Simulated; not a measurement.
(1) Predict a relaxed structure of CuCp(CO) (C6H5CuO), charge 0, singlet, at PBE-D4/def2-SVP.

Answers

(1) 
```xyz
13

Cu    0.443    0.519   -0.801
C     0.742   -0.397    1.178
C     0.269   -1.398    0.266
C    -1.030   -1.000   -0.194
C    -1.360    0.248    0.433
C    -0.264    0.620    1.281
H     1.701   -0.412    1.711
H     0.802   -2.313   -0.020
H    -1.665   -1.557   -0.894
H    -2.291    0.812    0.297
H    -0.210    1.520    1.907
C     1.188    1.393   -2.143
O     1.677    1.966   -3.020
```
Point group C5v (tolerance 0.1 Å). The metal has 6 neighbours: C 2.20 Å, C 2.20 Å, C 2.20 Å, C 2.20 Å, C 2.20 Å, C 1.77 Å. This is one stationary point.

Cost: the PBE-D4/def2-SVP relaxation behind this (13 atoms in its input) needed 19 s of wall time on 4 threads of Intel Xeon at 2.5 GHz. The host was shared, and the program was a development build.
